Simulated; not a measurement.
`NCC1BC1` + `C=C` → `C=CCC1BC1` + NH₃  (formal exchange of groups at a C–N bond)

Gas-phase electronic energies from the program, PBE0-D4/def2-TZVP geometries. CCSD(T)/CBS adds triple-zeta CCSD(T) − MP2 to the extrapolated MP2 energy (def2 sets, frozen cores). This one scheme is used for every species. DFT in def2-TZVPP. Each species was taken in one conformer, which may not be the lowest.

`NCC1BC1`:

Z-matrix (Å, degrees):
```
C
C 1 1.510
N 1 1.454 2 111.2
H 1 1.101 2 108.0 3 126.1
H 1 1.097 2 109.9 3 -118.6
C 2 1.537 1 118.1 3 65.9
B 2 1.527 1 119.8 3 134.9
H 2 1.089 1 114.0 3 -75.0
H 3 1.013 1 110.9 2 177.7
H 3 1.013 1 110.3 2 58.7
H 6 1.088 2 116.6 1 -1.9
H 6 1.087 2 117.7 1 -139.7
H 7 1.185 2 149.0 1 69.6
```

`C=C`:

```xyz
6

C     0.436   -0.494    0.053
C    -0.436    0.494   -0.053
H     0.152   -1.465    0.444
H     1.472   -0.374   -0.247
H    -0.152    1.465   -0.444
H    -1.472    0.374    0.248
```

`C=CCC1BC1`:

Z-matrix (Å, degrees):
```
C
C 1 1.496
C 1 1.520 2 113.3
H 1 1.098 2 109.1 3 122.1
H 1 1.094 2 109.0 3 -121.2
C 2 1.326 1 124.8 3 109.0
H 2 1.088 1 116.6 3 -70.2
B 3 1.528 1 122.1 2 -30.0
C 3 1.541 1 122.1 2 41.9
H 3 1.089 1 113.0 2 -177.9
H 6 1.084 2 121.6 1 -179.1
H 6 1.086 2 121.3 1 1.0
H 8 1.184 3 150.2 1 -64.4
H 9 1.087 3 119.5 1 -3.0
H 9 1.086 3 116.5 1 137.1
```

NH₃:

Z-matrix (Å, degrees):
```
N
H 1 1.013
H 1 1.013 2 107.1
H 1 1.013 2 107.1 3 -114.5
```

Question: Is it downhill or uphill in electronic energy at CCSD(T)/CBS, and by how much? (Estimate.)

Answer: the program gave: Downhill: ΔE = -0.46 eV.

Question: What do these levels give: PBE-D4, r2SCAN-D4, PBE0-D4, ωB97X-V, PBE, MP2/def2-TZVPP, CCSD(T)/def2-TZVPP, HF/def2-QZVPP, MP2/def2-QZVPP, SCS-MP2/def2-QZVPP, HF/CBS(def2), MP2/CBS(def2)? (Estimate.)

Answer: the program gave: PBE-D4 -0.43, r2SCAN-D4 -0.44, PBE0-D4 -0.45, ωB97X-V -0.41, PBE -0.39, MP2/def2-TZVPP -0.51, CCSD(T)/def2-TZVPP -0.45, HF/def2-QZVPP -0.33, MP2/def2-QZVPP -0.51, SCS-MP2/def2-QZVPP -0.46, HF/CBS(def2) -0.33, MP2/CBS(def2) -0.52 eV.

Largest T1 diagnostic among the species: 0.011.

In def2-TZVPP, CCSD(T) changes the Hartree–Fock value by −0.12 eV (the triples alone add −0.02 eV) and MP2 changes it by −0.18 eV. The D4 term adds −0.06 eV with B3LYP and −0.04 eV with PBE0; it sums over pairs of atoms, weighted by their polarisabilities, and B3LYP, whose exchange is more repulsive, gets the larger term.

B3LYP here is the variant with VWN-RPA as its local correlation; programs differ in this.

Wall times of runs on species here (4 to 15 atoms): PBE0-D4/def2-TZVPP single point (4 runs), 0.46 to 4.3 s each on 2 to 4 threads; r2SCAN-D4/def2-TZVPP single point (4 runs), 1.1 to 7.5 s each on 2 to 4 threads; wB97X-V/def2-TZVPP single point (4 runs), 1.5 to 11 s each on 2 to 4 threads; PBE0-D4/def2-TZVP vibrational analysis (2 runs), 7.5 to 12 s each on 2 threads; PBE0-D4/def2-TZVP relaxation (4 runs), 2.4 to 55 s each on 2 to 4 threads; CCSD(T)/def2-TZVPP single point (4 runs), 1.6 s to 21 min each on 2 to 4 threads. They ran on various AMD EPYC and Arm Neoverse processors. The hosts were shared with other jobs. The program was a development build.
